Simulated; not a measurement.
Basis sets compared for (Me)3Zr-NH-SiH3 (C3H13NSiZr). Charge 0, multiplicity 1. Geometry PBE-D4/def2-SVP. The program on 4 threads of Intel Xeon 6975P-C on a shared host; times are rough, and most runs start from earlier orbitals.

Cartesian coordinates in Å:
```
Zr -0.288 -0.202 0.359
C 1.208 0.817 1.660
C -1.449 -1.661 1.580
C -1.679 1.357 -0.413
N 0.678 -1.089 -1.214
Si 1.620 -0.087 -2.306
H 1.191 1.919 1.494
H 2.255 0.474 1.510
H 0.945 0.638 2.729
H -0.900 -2.620 1.719
H -2.431 -1.902 1.113
H -1.657 -1.254 2.596
H -2.673 1.221 0.075
H -1.310 2.371 -0.135
H -1.839 1.348 -1.512
H 0.654 -2.095 -1.429
H 3.083 -0.452 -2.346
H 1.105 -0.095 -3.724
H 1.488 1.312 -1.755
```

In the def2 sets Zr takes a core potential; there is no spin–orbit coupling.

Binding counts from free atoms (Zr triplet, C triplet, N quartet, Si triplet, H doublet) in the same basis, without a counterpoise term.

| level | functions | energy (Eh) | HOMO (eV) | LUMO (eV) | binding per atom (eV) | wall time |
| --- | --- | --- | --- | --- | --- | --- |
| PBE-D4/def2-SVP | 170 | -512.8762 | -5.79 | -1.78 | – | 1.2 s |
| PBE-D4/def2-TZVP (with forces) | 279 | -513.1927 | -5.94 | -1.93 | – | 2.5 s |
| r2SCAN-D4/def2-TZVP | 279 | -513.4604 | -6.21 | -1.66 | – | 3.4 s |
| PBE0-D4/def2-SVP | 170 | -512.9127 | -7.14 | -0.83 | 3.76 | 1.6 s |
| PBE0-D4/def2-TZVP | 279 | -513.2220 | -7.23 | -0.93 | 3.75 | 3 s |

(1) Estimate the rows for PBE-D4/def2-TZVPD, r2SCAN-D4/def2-TZVPD, PBE0-D4/def2-TZVPD.

Results:

(1) 
```tsv
level	functions	energy (Eh)	HOMO (eV)	LUMO (eV)	binding per atom (eV)	wall time
PBE-D4/def2-TZVPD	348	-513.1942	-5.96	-1.95	–	2.9 s
r2SCAN-D4/def2-TZVPD	348	-513.4615	-6.21	-1.66	–	4.8 s
PBE0-D4/def2-TZVPD	348	-513.2233	-7.24	-0.94	3.75	4.5 s
```
